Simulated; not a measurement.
The phosphorus ion P+, 14 electrons, occupied as [Ne] 3s2 3p2.

All-electron calculation, non-relativistic Kohn-Sham, SOGGA, spin-polarised, spherical densities, point nucleus; open shells are filled with parallel spins first. Program: a radial shooting solver on a logarithmic mesh with Libxc functionals.

Energy parts (hartree):
| part | energy |
|---|---|
| total | -340.04478 |
| kinetic | 339.59952 |
| electron-nucleus | -805.34453 |
| Hartree | 147.69095 |
| exchange-correlation | -21.99073 |

Orbitals (lengths in bohr, moments of r in powers of bohr):
1s up: occ. 1; eigenvalue (hartree) -76.60016; <1/r> 14.55
1s down: occ. 1; eigenvalue (hartree) -76.59096; <1/r> 14.55
2s up: occ. 1; eigenvalue (hartree) -6.72757; <1/r> 2.804
2s down: occ. 1; eigenvalue (hartree) -6.71785; <1/r> 2.804
2p up: occ. 3; eigenvalue (hartree) -4.95396; <1/r> 2.705
2p down: occ. 3; eigenvalue (hartree) -4.94083; <1/r> 2.705
3s up: occ. 1; eigenvalue (hartree) -0.87875; <1/r> 0.7466
3s down: occ. 1; eigenvalue (hartree) -0.79487; <1/r> 0.7484
3p up: occ. 2; eigenvalue (hartree) -0.54835; <1/r> 0.6332
3p down: occ. 0; eigenvalue (hartree) -0.46745; <1/r> 0.6243
3d up: occ. 0; eigenvalue (hartree) -0.15614; <1/r> 0.3610

The highest occupied level is 3p up at -14.921 eV. Summed over all electrons, <r^2> = 20.64 bohr^2, which gives a Langevin (diamagnetic) susceptibility term of -16.3 x 10^-6 cm^3/mol. Spin moment in Bohr magnetons: 2. The electron density at the nucleus is 2185 e/bohr^3. For comparison, the ionisation energy in NIST's Atomic Spectra Database is 19.769 eV (semi-empirical). In exact Kohn-Sham theory the highest level is minus the ionisation energy, but local and semilocal functionals leave it too shallow, through self-interaction and a potential that decays too fast; potentials with the right tail come closer. The spin density at the nucleus is -0.2099 e/bohr^3 (1s -0.1529, 2s 0.0444, 3s -0.1013), a Fermi contact field of -11 T.

Run time: the calculation behind this took 0.16 s of wall time on one thread (processor not recorded).
